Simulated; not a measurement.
The numbers below are computed, except where a source is named.
All-electron atom: C in 1s1 2s2 2p2 3d1 (not the ground configuration). Level of theory: non-relativistic Kohn-Sham, LDA (Slater exchange, Perdew-Wang correlation), spin-polarised, spherical densities, point nucleus; open shells are filled with parallel spins first (a radial shooting solver on a logarithmic mesh with Libxc functionals).

Normalised radial functions P(r) = r R(r), r in bohr:

r          2s up   3d up
0.02094   0.1411  0.0000
0.0238    0.1575  0.0000
0.02705   0.1755  0.0000
0.03099   0.1961  0.0000
0.03522   0.2171  0.0000
0.04036   0.2407  0.0000
0.04587   0.2642  0.0000
0.05213   0.2884  0.0000
0.05972   0.3145  0.0000
0.06788   0.3387  0.0000
0.07715   0.3618  0.0000
0.08839   0.3839  0.0001
0.1005    0.4011  0.0001
0.1151    0.4137  0.0001
0.1308    0.4183  0.0002
0.1487    0.4139  0.0002
0.1703    0.3968  0.0004
0.1936    0.3666  0.0005
0.2218    0.3174  0.0007
0.2521    0.2531  0.0010
0.2865    0.1705  0.0014
0.3282    0.0627  0.0020
0.3731   -0.0560  0.0027
0.424    -0.1881  0.0036
0.4858   -0.3377  0.0050
0.5521   -0.4800  0.0067
0.6325   -0.6233  0.0090
0.7189   -0.7410  0.0118
0.8171   -0.8326  0.0153
0.9361   -0.8928  0.0201
1.064    -0.9089  0.0256
1.209    -0.8842  0.0323
1.385    -0.8167  0.0409
1.575    -0.7215  0.0507
1.804    -0.5984  0.0630
2.05     -0.4744  0.0765
2.33     -0.3544  0.0922
2.67     -0.2420  0.1112
3.034    -0.1569  0.1317
3.476    -0.0908  0.1566
3.951    -0.0496  0.1833
4.49     -0.0246  0.2133
5.145    -0.0104  0.2476
5.847    -0.0041  0.2798
6.646    -0.0014  0.3083
7.614    -0.0004  0.3296
8.653    -0.0001  0.3363
9.914    0.0000  0.3248
11.27    0.0000  0.2952
12.81    0.0000  0.2496
14.67    0.0000  0.1907
16.68    0.0000  0.1345
18.95    0.0000  0.0857
21.71    0.0000  0.0471
24.68    0.0000  0.0238
28.27    0.0000  0.0101
32.14    0.0000  0.0040

2s up: eigenvalue -27.997 eV, 1 radial node at r = 0.352 bohr, <r> = 1.31 bohr, 90 % of the charge inside 2.06 bohr. 3d up: eigenvalue -0.774 eV, 0 radial nodes, <r> = 9.69 bohr, 90 % of the charge inside 14.6 bohr.

Cost: the run behind this took 0.13 s on one thread (processor not recorded).
